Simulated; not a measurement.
Valence configurations of Es3+ (all share [Rn]). Method: Dirac Kohn-Sham, LDA (Slater exchange, Perdew-Wang correlation), spin-unpolarised, spherical densities, point nucleus; open shells are shared between the two j in proportion to 2j + 1; computed with a radial shooting solver on a logarithmic mesh with Libxc functionals. Energies are relative to 5f10; eigenvalues in eV.

[
 {"valence": "5f10", "E (eV)": "0.000", "e(5f5/2)": "-34.896", "e(5f7/2)": "-32.981", "e(6d3/2)": "-", "e(6d5/2)": "-", "e(7p1/2)": "-"},
 {"valence": "5f9.5 7s0.5", "E (eV)": "5.216", "e(5f5/2)": "-38.198", "e(5f7/2)": "-36.232", "e(6d3/2)": "-", "e(6d5/2)": "-", "e(7p1/2)": "-"},
 {"valence": "5f9.5 7p0.5", "E (eV)": "8.846", "e(5f5/2)": "-38.944", "e(5f7/2)": "-36.976", "e(6d3/2)": "-", "e(6d5/2)": "-", "e(7p1/2)": "-20.551"},
 {"valence": "5f9 7s1", "E (eV)": "11.532", "e(5f5/2)": "-41.593", "e(5f7/2)": "-39.574", "e(6d3/2)": "-", "e(6d5/2)": "-", "e(7p1/2)": "-"},
 {"valence": "5f9 6d1", "E (eV)": "11.570", "e(5f5/2)": "-39.600", "e(5f7/2)": "-37.589", "e(6d3/2)": "-26.117", "e(6d5/2)": "-24.876", "e(7p1/2)": "-"},
 {"valence": "5f9 7s0.5 7p0.5", "E (eV)": "15.297", "e(5f5/2)": "-42.331", "e(5f7/2)": "-40.311", "e(6d3/2)": "-", "e(6d5/2)": "-", "e(7p1/2)": "-21.384"},
 {"valence": "5f9 7p1", "E (eV)": "19.070", "e(5f5/2)": "-43.063", "e(5f7/2)": "-41.040", "e(6d3/2)": "-", "e(6d5/2)": "-", "e(7p1/2)": "-21.790"},
 {"valence": "5f8 6d2", "E (eV)": "26.240", "e(5f5/2)": "-44.457", "e(5f7/2)": "-42.348", "e(6d3/2)": "-27.776", "e(6d5/2)": "-26.407", "e(7p1/2)": "-"},
 {"valence": "5f8 7s2", "E (eV)": "27.834", "e(5f5/2)": "-48.637", "e(5f7/2)": "-46.513", "e(6d3/2)": "-", "e(6d5/2)": "-", "e(7p1/2)": "-"},
 {"valence": "5f8 7s1 7p1", "E (eV)": "35.960", "e(5f5/2)": "-50.085", "e(5f7/2)": "-47.957", "e(6d3/2)": "-", "e(6d5/2)": "-", "e(7p1/2)": "-23.259"}
]

NIST lists [Rn] 5f10 as the ground configuration; this level of theory agrees among the configurations tried. The energies are those of spherical spin-averaged densities, not of single terms.

Timing: 10 timed runs behind this needed 0.29 to 0.32 s of wall time each (median 0.31 s), on one thread (processor not recorded).
